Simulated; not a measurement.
Cm39.2+, configuration [Ar] 3d10 4s2 4p(1/2: 2, 3/2: 3.8) 4d10 4f11 (fractional occupations, a model configuration).

Calculated with a radial shooting solver on a logarithmic mesh with Libxc functionals: Dirac Kohn-Sham, PBE, spin-unpolarised, spherical densities, finite nucleus; open shells fill j = l - 1/2 first; Fermi nuclear charge, rms radius 5.8153 fm.

Energy parts (hartree):
total: -30497.4258
kinetic: 38369.7339
electron-nucleus: -76506.3584
Hartree: 8099.6283
exchange-correlation: -460.4296

Orbitals (lengths in bohr, moments of r in powers of bohr; <r^-3> diverges for s and p1/2; r(max) is where P^2 peaks):
| orbital | occ. | eigenvalue (hartree) | r(max) | <r^2> | <r^-3> | <r> |
|---|---|---|---|---|---|---|
| 1s1/2 | 2 | -4770.777 | 0.007511 | 0.0002319 | - | 0.01281 |
| 2s1/2 | 2 | -948.4532 | 0.04545 | 0.003387 | - | 0.05288 |
| 2p1/2 | 2 | -919.0216 | 0.03200 | 0.002307 | - | 0.04252 |
| 2p3/2 | 4 | -744.6799 | 0.04146 | 0.003465 | 41340 | 0.05330 |
| 3s1/2 | 2 | -280.8201 | 0.1284 | 0.02184 | - | 0.1376 |
| 3p1/2 | 2 | -267.1966 | 0.1184 | 0.01949 | - | 0.1288 |
| 3p3/2 | 4 | -226.3289 | 0.1370 | 0.02546 | 10530 | 0.1480 |
| 3d3/2 | 4 | -204.7525 | 0.1050 | 0.01897 | 1883 | 0.1272 |
| 3d5/2 | 6 | -196.6398 | 0.1098 | 0.02054 | 1412 | 0.1328 |
| 4s1/2 | 2 | -108.6543 | 0.2823 | 0.09662 | - | 0.2925 |
| 4p1/2 | 2 | -102.3757 | 0.2773 | 0.09511 | - | 0.2891 |
| 4p3/2 | 3.8 | -90.83311 | 0.3111 | 0.1181 | 3049 | 0.3228 |
| 4d3/2 | 4 | -80.86943 | 0.2966 | 0.1134 | 526.5 | 0.3144 |
| 4d5/2 | 6 | -78.69716 | 0.3058 | 0.1201 | 386.1 | 0.3237 |
| 4f5/2 | 6 | -65.83087 | 0.2530 | 0.1039 | 101.9 | 0.3010 |
| 4f7/2 | 5 | -65.20589 | 0.2569 | 0.1067 | 95.22 | 0.3052 |

The highest occupied level is 4f7/2 at -1774.3 eV. Summed over all electrons, <r^2> = 3.572 bohr^2, which gives a Langevin (diamagnetic) susceptibility term of -2.83 x 10^-6 cm^3/mol.

Timing: the calculation behind this took 0.13 s on one thread of Intel Xeon Platinum 8488C. The host was shared with other jobs.
